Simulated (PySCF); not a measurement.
A mixed set of molecules. Theory: TDDFT CAM-B3LYP/def2-SVPD, vertical, gas phase, core orbitals frozen in the response (PySCF 2.14.0, density-fitted response routines). Geometries: GFN2-xTB; one conformer of each isolated species. Triplets are in the Tamm–Dancoff approximation. Ions are computed without counter-ions or solvent.

**Question.** Rank by computed HOMO–LUMO gap, lowest first.
A. `CO[Si@](C)(O)S`
B. `C#Cc1ccpc(Cl)p1`
C. `Clc1cc[o+]cc1`
D. `CCN(C)[SiH2]P`

**Answer.** B (6.49 eV), C (8.12 eV), D (8.83 eV), A (9.38 eV).

```
         SMILES  gap (eV)  T1 (eV)  HOMO (eV)  S1 (eV)  α (au)    S1 mainly
C#Cc1ccpc(Cl)p1      6.49     2.46      -8.23     3.81   138.5  H-1→L (46%)
  Clc1cc[o+]cc1      8.12     3.76     -15.08     5.24    68.2  H-2→L (97%)
  CCN(C)[SiH2]P      8.83     5.65      -7.71     5.84    98.1    H→L (65%)
 CO[Si@](C)(O)S      9.38     5.77      -8.64     6.19    77.2    H→L (55%)
```

H and L stand for HOMO and LUMO.

- `C#Cc1ccpc(Cl)p1`: Löwdin shares by element: HOMO carbon 45% or more, phosphorus 19% or more (atoms not listed hold the other 36%); LUMO phosphorus 38%, carbon 30% or more (atoms not listed hold the other 32%).
- `Clc1cc[o+]cc1`: Löwdin shares by element: HOMO chlorine 49%, carbon 35% or more (atoms not listed hold the other 16%); LUMO carbon 56% or more, oxygen 16% (atoms not listed hold the other 28%).
- `CCN(C)[SiH2]P`: Löwdin shares by element: HOMO nitrogen 52%, carbon 15% or more, silicon 8% (atoms not listed hold the other 24%); LUMO silicon 25%, carbon 16% or more, phosphorus 13% (atoms not listed hold the other 46%).
- `CO[Si@](C)(O)S`: Löwdin shares by element: HOMO sulfur 79%, hydrogen 7% or more, silicon 7%; LUMO sulfur 23%, silicon 20%, oxygen 11% or more, hydrogen 8% or more (atoms not listed hold the other 38%).

Time and hardware: 4 timed runs behind this (TDDFT CAM-B3LYP/def2-SVPD; inputs of 11 to 18 atoms) needed 23 to 63 s of wall time each, on one thread of various Arm Neoverse processors (where recorded). Some hosts were shared with other jobs.
